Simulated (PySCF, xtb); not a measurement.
Al(H)2(F)(AsH3) (AlAsFH₅), SMILES [AsH3].[F][AlH2] (of its parts, which are bonded in the computed structure), neutral, multiplicity 1.

Harmonic wavenumbers (cm⁻¹) from GFN2-xTB (xtb) at its own minimum, in rising order: 53, 105, 144, 169, 201, 367, 422, 631, 723, 825, 950, 986, 1009, 1740, 1805, 1876, 1988, 2007.

Problem. What does B3LYP-D3(BJ)/def2-SVP in PySCF 2.14.0 give at its own minimum? (Estimate from the structure and the level; the computed values follow.)

Solution. 64, 81, 177, 194, 299, 449, 570, 677, 763, 829, 922, 1013, 1015, 1929, 1929, 2247, 2267, 2271. Paired by order, the mean absolute difference is 100 cm⁻¹ and the zero-point energies are 22.9 and 25.3 kcal/mol.
